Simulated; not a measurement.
def2 core potentials replace the inner electrons of In, Sb. The geometry has C3v symmetry (within 0.05 Å) and had no frequency check at the DFT level, so a distortion to lower symmetry isn't ruled out.

Z-matrix (Å, degrees):
```
Sb
In 1 2.8234
In 1 2.8239 2 108.01
In 1 2.8243 2 108.07 3 -116.71
Sb 3 2.8362 1 106.02 2 63.91
H 5 1.7257 3 103.95 1 -176.60
Sb 3 2.8363 1 105.93 2 179.29
H 7 1.7257 3 103.96 1 176.46
Sb 2 2.8365 1 106.07 3 -179.35
H 9 1.7256 2 103.90 1 -176.33
Sb 4 2.8365 1 105.96 2 -63.95
H 11 1.7257 4 103.92 1 176.46
Sb 2 2.8366 1 106.12 3 -63.88
H 13 1.7256 2 103.88 1 176.36
Sb 4 2.8367 1 105.93 2 -179.25
H 15 1.7257 4 103.96 1 -176.49
In 9 2.8429 10 103.45 2 -118.98
H 17 1.7424 9 118.29 10 -56.37
In 7 2.8435 8 103.43 3 119.01
H 19 1.7424 7 118.21 8 56.04
In 5 2.8438 6 103.46 3 -118.95
H 21 1.7424 5 118.23 6 -56.03
Sb 3 2.8816 1 108.04 2 -58.43
H 23 1.7239 3 106.75 1 179.88
In 23 2.8610 24 104.07 3 -124.05
H 25 1.7417 23 117.27 24 -56.52
In 23 2.8615 24 103.89 25 -111.99
H 27 1.7416 23 117.24 24 56.75
Sb 27 2.8607 28 117.43 23 -116.89
H 29 1.7238 27 104.01 28 -56.93
In 29 2.8609 30 104.08 27 -112.00
H 31 1.7417 29 117.29 30 56.93
Sb 25 2.8616 26 117.40 23 116.71
H 33 1.7239 25 103.99 26 56.84
Sb 31 2.8630 32 116.21 33 -121.64
H 35 1.7213 31 105.78 32 -49.90
H 35 1.7213 36 95.11 31 -107.98
Sb 25 2.8639 26 116.06 23 -121.65
H 38 1.7213 25 105.73 26 -50.47
H 38 1.7213 39 95.10 25 -108.17
Sb 27 2.8642 28 116.09 23 121.30
H 41 1.7214 27 105.87 28 -50.31
H 41 1.7214 42 95.08 27 -108.16
In 1 2.9036 2 110.73 9 -57.76
Sb 44 2.8326 1 107.44 2 60.01
Sb 44 2.8326 45 111.47 9 -147.24
Sb 44 2.8329 45 111.33 9 87.66
In 47 2.8386 44 113.25 45 178.81
H 48 1.7486 47 116.04 44 173.35
Sb 48 2.8326 49 117.14 5 121.74
H 50 1.7253 48 102.61 49 -57.98
In 50 2.8326 51 102.64 48 120.30
H 52 1.7487 50 117.16 51 58.13
In 45 2.8390 44 113.25 46 -53.65
H 54 1.7487 45 115.95 44 -173.49
Sb 54 2.8320 55 117.09 11 -121.94
H 56 1.7252 54 102.61 55 58.07
In 56 2.8320 57 102.68 54 -120.32
H 58 1.7486 56 117.22 57 -58.21
In 47 2.8395 44 113.38 45 -53.62
H 60 1.7481 47 115.91 44 -173.53
Sb 60 2.8318 61 117.10 13 -122.09
H 62 1.7253 60 102.61 61 58.27
In 62 2.8317 63 102.62 60 -120.34
H 64 1.7483 62 117.19 63 -58.25
In 45 2.8844 44 109.47 46 62.45
H 66 1.7490 45 109.22 44 -179.80
Sb 66 2.8472 67 114.31 45 -114.76
H 68 1.7246 66 101.78 67 -67.55
In 68 2.8465 69 101.78 66 121.26
H 70 1.7489 68 114.65 69 67.39
Sb 70 2.8461 71 114.22 46 -114.65
H 72 1.7247 70 101.79 71 -67.58
In 72 2.8463 73 101.78 70 121.33
H 74 1.7489 72 114.27 73 67.64
Sb 74 2.8472 75 114.63 47 -114.86
H 76 1.7247 74 101.80 75 -67.49
In 72 2.8946 73 103.40 70 -119.20
H 78 1.7396 72 109.31 73 -73.11
H 78 1.7397 79 129.32 50 124.55
In 68 2.8967 69 103.40 70 119.39
H 81 1.7396 68 109.18 69 72.91
H 81 1.7398 82 129.25 56 -125.06
In 76 2.8980 77 103.48 74 -119.45
H 84 1.7395 76 109.14 77 72.85
H 84 1.7397 85 129.33 62 -125.16
```
Charge 0, spin multiplicity 1.

Problem. Predict the LUMO, dipole moment and HOMO from PBE-D3(BJ)/def2-SVP.

Solution. 
| Property | Result |
|---|---|
| LUMO | -3.37 eV |
| dipole moment | 16.62 D |
| HOMO | -5.33 eV |
